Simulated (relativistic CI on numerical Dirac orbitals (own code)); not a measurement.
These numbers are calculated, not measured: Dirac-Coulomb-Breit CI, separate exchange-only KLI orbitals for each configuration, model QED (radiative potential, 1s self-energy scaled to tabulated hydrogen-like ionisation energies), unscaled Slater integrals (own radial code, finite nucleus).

Configuration list (outside the closed core [Ar] 3d10): 4s2 4p6 4d10, 4s2 4p6 4d9 4f, 4s2 4p5 4d10 4f, 4s 4p6 4d10 4f, 4s2 4p6 4d9 5s, 4s2 4p6 4d9 5p, 4s2 4p6 4d9 5d, 4s2 4p5 4d10 5s, 4s2 4p6 4d9 5f, 4s2 4p5 4d10 5p, 4s2 4p6 4d9 5g, 4s2 4p6 4d9 6s, 4s2 4p5 4d10 5d, 4s 4p6 4d10 5s, 4s2 4p6 4d9 6p, 4s2 4p6 4d9 6d, 4s2 4p5 4d10 5f, 4p6 4d10 4f2, 4p6 4d9 4f3, 4p5 4d10 4f3, 4p6 4d9 4f2 5s, 4p6 4d9 4f2 5p, 4p6 4d9 4f2 5d. Double excitations out of closed p, d and f shells are left out; levels of such configurations are missing from the list, as are those of other unlisted configurations, and high levels can miss mixing partners. These lack a partner that the ground configuration has and come out too high: 4s2 4p5 4d10 5s, 4s2 4p6 4d9 5f, 4s2 4p5 4d10 5p, 4s2 4p6 4d9 5g, 4s2 4p6 4d9 6s.

At this charge energies of transitions that change n are usually good to better than 1 %, and those within a shell (Δn = 0) to a few per cent.

Outline of the computed level scheme of Ac XLIV. Lowest level of each configuration: 4s2 4p6 4d10 1S_0 at 0.000 eV; 4s2 4p6 4d9 4f 3P°_0 at 263.814 eV; 4s2 4p5 4d10 4f 3D_1 at 561.959 eV; 4s2 4p6 4d9 5s 3D_3 at 682.746 eV; 4s2 4p6 4d9 5p 3P°_2 at 751.653 eV.

Some strong electric-dipole decays among the lowest 45 levels: 4s2 4p6 4d9 4f 1P°_1 → 4s2 4p6 4d10 1S_0 (8.7e+12 s⁻¹); 4s2 4p6 4d9 5p 1P°_1 → 4s2 4p6 4d10 1S_0 (5.7e+12 s⁻¹); 4s2 4p5 4d10 4f 3G_3 → 4s2 4p6 4d9 4f 3H°_4 (5.0e+12 s⁻¹); 4s2 4p5 4d10 4f 3G_4 → 4s2 4p6 4d9 4f 3H°_5 (4.8e+12 s⁻¹); 4s2 4p6 4d9 5p 3D°_1 → 4s2 4p6 4d10 1S_0 (4.1e+12 s⁻¹); 4s2 4p5 4d10 4f 3F_2 → 4s2 4p6 4d9 4f 1D°_2 (2.9e+12 s⁻¹); 4s2 4p5 4d10 4f 3D_3 → 4s2 4p6 4d9 4f 3F°_3 (2.7e+12 s⁻¹); 4s2 4p5 4d10 4f 3D_3 → 4s2 4p6 4d9 4f 3D°_2 (2.5e+12 s⁻¹).

LS names give the leading component of a level, which can be under half, so a name can repeat, a term be missing and a line seem to break the LS rules.

Run time: the run behind this needed 3.9 s of wall time on one thread of Arm Neoverse V1. The host was shared, so the time is rough.
